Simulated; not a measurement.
PBE against B3LYP (VWN5) for [GeF4]+, multiplicity 2. Each level is taken at its own relaxed geometries (where no basis is named, def2-TZVP; DFT functionals carry a dispersion term only where D3 is named).

The structure compared is the lowest at B3LYP (VWN5) among those that both levels reach and that pass the checks made (modes over 15 cm⁻¹, clear bonding, no singlet with degenerate open orbitals and, where defined, T1 under 0.022 for singlets or 0.03 for open shells and <S²> within 0.1 of the pure value). Its geometry at B3LYP (VWN5):

```xyz
5

F      1.3566    -1.1751    -0.1827
Ge     0.0687    -0.1874     0.1716
F      0.3223     1.5191    -0.3160
F     -0.9506     0.1940    -1.2531
F     -0.7971    -0.3503     1.5801
```
Charge +1, spin multiplicity 2.

```json
[
 {"quantity": "shortest F–Ge bond (Å)", "PBE": "1.676", "B3LYP (VWN5)": "1.661", "PBE − B3LYP (VWN5)": "+0.015"},
 {"quantity": "longest F–Ge bond (Å)", "PBE": "1.809", "B3LYP (VWN5)": "1.793", "PBE − B3LYP (VWN5)": "+0.016"},
 {"quantity": "highest mode (cm⁻¹)", "PBE": "835", "B3LYP (VWN5)": "881", "PBE − B3LYP (VWN5)": "-46"},
 {"quantity": "harmonic zero-point energy (kcal/mol)", "PBE": "5.17", "B3LYP (VWN5)": "5.42", "PBE − B3LYP (VWN5)": "-0.25"}
]
```

The ab initio and DFT runs are unrestricted. Only some starts were tried; other isomers or loose complexes may lie lower. Modes are matched by rank, not by symmetry. 

B3LYP (VWN5) is itself an approximate functional, so these are differences between two approximations. Differences are taken before rounding.
Like structures have the same bonds, angles within 12° and torsions within 30°; open shells and d-metal species must also agree within 0.045 Å and 12 % in the top mode, and such a diatomic may not be both longer by over 0.015 Å and stiffer by over 3 % at one level, to screen out the grossest mismatches of electronic state.
Bonds are judged by distance (1.2 times the sum of covalent radii, 1.32 for bridging hydrogen, 1.5 where pieces are held stiffly; atoms across a flat four-ring of two O, N, S or halogen bridges, and doubly bridged s-block atoms, are not joined).
